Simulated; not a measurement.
Consider the formal exchange of groups at a C–N bond: `FCNC[SiH3]` + `CCCl` → `CC(Cl)CF` + `NC[SiH3]`.

Calculated with an electronic-structure code (gas phase, PBE0-D4/def2-TZVP geometries, no zero-point term in ΔE). CCSD(T)/CBS is the MP2 limit (def2-TZVPP, def2-QZVPP) plus CCSD(T) − MP2 in def2-TZVPP, frozen cores. DFT in def2-TZVPP. HSE06 is defined as in plane-wave codes. One conformer a species, not always the lowest.

```
             level  ΔE (kcal/mol)  difference from CCSD(T)/CBS
       LDA (SPW92)            2.0                          1.9
           BLYP-D4            2.3                          2.2
        r2SCANh-D4            1.4                          1.3
          HSE06-D4            1.5                          1.4
      CAM-B3LYP-D4            1.9                          1.8
           ωB97X-V            1.3                          1.2
            B2PLYP            1.6                          1.5
               PBE            2.3                          2.2
            revPBE            2.6                          2.5
             HSE06            1.7                          1.6
     CCSD/def2-SVP            1.1                          1.0
    MP2/def2-TZVPP            0.1                          0.0
   CCSD/def2-TZVPP            0.5                          0.4
     HF/def2-QZVPP            1.9                          1.8
SCS-MP2/def2-QZVPP            0.3                          0.2
    CCSD/CBS(def2)            0.2                          0.1
       CCSD(T)/CBS            0.1                            0
```

Problem. What do rigid-rotor, harmonic-oscillator terms from PBE0-D4/def2-TZVP frequencies (298.15 K, 1 bar) make of the CCSD(T)/CBS value? (Best estimate.)

Solution. The program gave: ΔZPE = -0.2 kcal/mol, ΔH = 0.0 kcal/mol, ΔS = -4 J/(mol·K), ΔG = +0.2 kcal/mol.

Largest T1 diagnostic among the species: 0.011.

At CCSD(T), def2-SVP lies +0.9 kcal/mol from the extrapolated value and def2-TZVPP +0.3 kcal/mol. In def2-TZVPP, CCSD(T) changes the Hartree–Fock value by −1.4 kcal/mol (the triples alone add −0.1 kcal/mol) and MP2 changes it by −1.7 kcal/mol. From BLYP to BHLYP (50 % exact exchange), in def2-TZVPP and without D4, ΔE moves by −1.1 kcal/mol.

CCSD(T)/CBS has its own doubt, a few kJ/mol and more with outer-core shells, so smaller differences from it don't rank the levels.

Wall times of runs on species here (8 to 13 atoms): PBE0-D4/def2-TZVPP single point (4 runs), 1.9 to 4.6 s each; B3LYP-D4/def2-TZVPP single point (4 runs), 2.8 to 7.5 s each; CCSD(T)/def2-SVP single point (4 runs), 1.2 to 14 s each; wB97X-V/def2-TZVPP single point (4 runs), 6 to 12 s each; PBE0-D4/def2-TZVP relaxation (4 runs), 12 to 34 s each; PBE0-D4/def2-TZVP vibrational analysis (4 runs), 66 s to 6.8 min each. They ran on 2 to 4 threads of various Arm Neoverse processors (where recorded). Some hosts were shared, so the times are rough. The program was a development build.
